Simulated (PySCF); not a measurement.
Members of one series of related molecules.

All values: PBE0/def2-SVPD (PySCF) at PBE0-D3(BJ)/def2-SVP geometries, gas phase, one conformer each. Core orbitals are frozen in the response; Δα² is half the sum of the squared differences of the principal polarisabilities. The calculation is non-relativistic, for gallium too.

Question: Rank by HOMO energy, lowest first.
A. `C[N+]#[C-]->[Ga]([F])([F])[F]` (Ga(CNMe)F3)
B. `C[NH](C)->[Ga]([F])([F])[F]` (Ga(NHMe2)F3)
C. `[OH2]->[Ga]([F])([F])[F]` (Ga(H2O)F3)
D. `[F][Ga]([F])([F])<-[PH3]` (Ga(PH3)F3)
E. `C[N](C)(C)->[Ga]([F])([F])[F]` (Ga(NMe3)F3)

Answer: C (-11.00 eV), A (-10.23 eV), D (-9.92 eV), B (-9.72 eV), E (-9.34 eV).

Question: Rank by mean static polarisability, lowest first.
A. `[F][Ga]([F])([F])<-[PH3]` (Ga(PH3)F3)
B. `C[NH](C)->[Ga]([F])([F])[F]` (Ga(NHMe2)F3)
C. `C[N](C)(C)->[Ga]([F])([F])[F]` (Ga(NMe3)F3)
D. `C[N+]#[C-]->[Ga]([F])([F])[F]` (Ga(CNMe)F3)
E. `[OH2]->[Ga]([F])([F])[F]` (Ga(H2O)F3)

Answer: E (4.69 Å³), A (7.74 Å³), D (8.08 Å³), B (8.51 Å³), C (10.17 Å³).

All values together:

| SMILES | formula | μ (D) | HOMO (eV) | LUMO (eV) | α (Å³) | Δα (Å³) | electrons | α per electron (Å³) | ΔSCF removal energy (eV) |
| --- | --- | --- | --- | --- | --- | --- | --- | --- | --- |
| C[N+]#[C-]->[Ga]([F])([F])[F] | C2H3F3GaN | 10.01 | -10.23 | -1.78 | 8.08 | 3.90 | 80 | 0.101 | – |
| [F][Ga]([F])([F])<-[PH3] | F3GaH3P | 6.49 | -9.92 | -1.02 | 7.74 | 1.75 | 76 | 0.102 | – |
| [OH2]->[Ga]([F])([F])[F] | F3GaH2O | 4.76 | -11.00 | -1.47 | 4.69 | 0.39 | 68 | 0.069 | – |
| C[NH](C)->[Ga]([F])([F])[F] | C2H7F3GaN | 6.60 | -9.72 | -0.58 | 8.51 | 1.09 | 84 | 0.101 | – |
| C[N](C)(C)->[Ga]([F])([F])[F] | C3H9F3GaN | 6.43 | -9.34 | -0.38 | 10.17 | 0.36 | 92 | 0.111 | – |
| CC#[N]->[Ga]([F])([F])[F] | C2H3F3GaN | 9.99 | -10.26 | -1.47 | 7.91 | 3.64 | 80 | 0.099 | 12.59 |

A dash marks a removal energy that wasn't run or isn't settled.

How closely does the mean polarisability follow the number of electrons in this set?

The correlation coefficient is 0.97; α per electron runs from 0.069 to 0.111 Å³.

Timing: 6 timed runs behind this (TDDFT PBE0/def2-SVPD; inputs of 7 to 17 atoms) needed 17 s to 4.5 min of wall time each (median 47 s), on one thread of various AMD EPYC, Arm Neoverse and Intel Xeon processors. The hosts were shared with other jobs.
